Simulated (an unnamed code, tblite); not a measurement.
Cost and result up the ladder for TiCpF3 (C5H5F3Ti) (14 atoms). Charge 0, multiplicity 1. Geometry: r2SCAN-D4/def2-SVP.

```tsv
atom	x (Å)	y (Å)	z (Å)
Ti1	0.044	-0.031	1.290
C2	0.755	0.941	-0.758
C3	-0.661	1.047	-0.714
C4	-1.199	-0.265	-0.726
C5	-0.115	-1.184	-0.790
C6	1.090	-0.439	-0.813
H7	1.462	1.771	-0.709
H8	-1.229	1.971	-0.609
H9	-2.254	-0.529	-0.643
H10	-0.199	-2.271	-0.759
H11	2.100	-0.851	-0.798
F12	-0.862	-1.360	1.997
F13	-0.595	1.401	2.080
F14	1.662	-0.201	1.953
```

The unnamed code on 4 threads of Arm Neoverse V2 on a shared host; xTB runs through tblite. Times are rough, summed over both states, and most runs start from the orbitals of an earlier one. No level here is sound enough to serve as a yardstick. The other state is a triplet.

The xTB rows come from tblite.

xTB has no spin-polarisation term.

```tsv
level	functions	wall time
GFN2-xTB	46	-
GFN1-xTB	51	-
PBE-D4/def2-TZVP	323	42 s
r2SCAN-D4/def2-TZVP (with forces)	323	1.7 min
```

Q: Estimate what each level gives for the vertical triplet (eV).

A: 
```json
{"level": "GFN2-xTB", "vertical triplet (eV)": "3.66"}
{"level": "GFN1-xTB", "vertical triplet (eV)": "2.93"}
{"level": "PBE-D4/def2-TZVP", "vertical triplet (eV)": "4.13"}
{"level": "r2SCAN-D4/def2-TZVP (with forces)", "vertical triplet (eV)": "4.02"}
```
